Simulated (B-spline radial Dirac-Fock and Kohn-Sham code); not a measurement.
# Electron momentum distribution of No⁸⁹⁺: Compton profiles

System: No⁸⁹⁺ in the configuration [Ne] 3s2 3p1.

Model: the impulse approximation on Dirac-Fock densities. Program: a radial B-spline solver. pz is in atomic units of momentum; subshell profiles are per electron, for a selection of subshells; open shells are spread over both j values by their weights.

```csv
pz,J total,J 2s1/2,J 2p3/2,J 3s1/2,J 3p3/2
0,0.2499,0.0223,0.0132,0.0451,0.0296
0.9,0.2491,0.0223,0.0132,0.0447,0.0296
1.3,0.2482,0.0222,0.0132,0.0443,0.0296
1.9,0.2463,0.0221,0.0132,0.0435,0.0296
2.7,0.2427,0.0220,0.0132,0.0419,0.0295
3.9,0.2352,0.0216,0.0132,0.0386,0.0294
5.6,0.2214,0.0209,0.0132,0.0328,0.0287
8.1,0.1972,0.0194,0.0132,0.0233,0.0264
12,0.1600,0.0165,0.0129,0.0113,0.0197
17,0.1253,0.0124,0.0121,0.00484,0.00991
24,0.09536,0.00713,0.0101,0.00401,0.00282
35,0.05986,0.00236,0.00638,0.00239,0.00166
51,0.02832,0.000628,0.00255,0.000394,0.00106
73,0.01231,0.000526,0.000652,0.000130,0.000296
110,0.004503,0.000342,8.43e-05,9.74e-05,3.64e-05
```

J(0) = 0.2499. The 3s1/2 subshell gives the largest part, 36 %.

Mean momentum ⟨p⟩ by subshell (a.u.): 1s1/2 138, 2s1/2 49.7, 2p1/2 63.5, 2p3/2 47.5, 3s1/2 26.1, 3p1/2 30.8, 3p3/2 26.1.

Values without a named source are computed, but for edge energies of neutral atoms, which are taken from tables.
